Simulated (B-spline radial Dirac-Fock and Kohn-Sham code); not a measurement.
5d3/2 photoionisation of Bk³⁺ near threshold

System: Bk³⁺, [Rn] 5f7 6d1 (an excited configuration). The computed 5d3/2 threshold is 176.0 eV; without correlation, outer thresholds are uncertain by 1 to 2 eV. With an open shell the threshold is an average over the terms of the final ion.

The run's input, task.json:

```json
{"items": [{
  "Z": 97,
  "q": 3,
  "cfg": [[1, 0, 2], [2, 0, 2], [2, 1, 6], [3, 0, 2], [3, 1, 6], [3, 2, 10], [4, 0, 2], [4, 1, 6], [4, 2, 10], [4, 3, 14], [5, 0, 2], [5, 1, 6], [5, 2, 10], [5, 3, 7], [6, 0, 2], [6, 1, 6], [6, 2, 1]],
  "A": 247,
  "rrms": 5.8153,
  "do": ["binding", "quiet", "photo", "scan"],
  "hv": [80, 100, 150, 286.0, 400, 1680.0, 2820.0, 4980.0, 5414.7, 9251.7, 66800.0, 90900.0, 100000, 123000.0, 150000, 177000.0]
}]}
```

Run with: `python xray_run.py task.json out`

Method: a relativistic central-field model (Hartree-Slater potential of the initial state, Latter tail, multipole expansion of the photon field, Dirac-Fock thresholds). Computed with an atomic code on a B-spline grid. Interchannel coupling and autoionising resonances are not included, so magnitudes near threshold are approximate.

Task: How do σ and β run from threshold to 400 eV kinetic energy?

Result: The cross section has a minimum of 0.089 Mb near 205 eV kinetic energy, a Cooper minimum, where a dipole matrix element changes sign; it needs a radial node in the bound orbital. It is largest at the lowest energy, 0.979 Mb. β ranges from -0.84 (at 204.6 eV) to 1.51.

```
kinetic energy (eV)  σ (Mb)      β
                1.5   0.979  -0.28
                2.3   0.963  -0.17
                3.7   0.937  -0.03
                5.7   0.897   0.16
                9.0   0.832   0.40
               14.0   0.738   0.70
               21.9   0.603   1.03
               34.2   0.441   1.34
               53.5   0.287   1.51
               83.7   0.169   1.21
              130.9   0.105   0.06
              204.6  0.0893  -0.84
              319.9  0.0922  -0.59
```
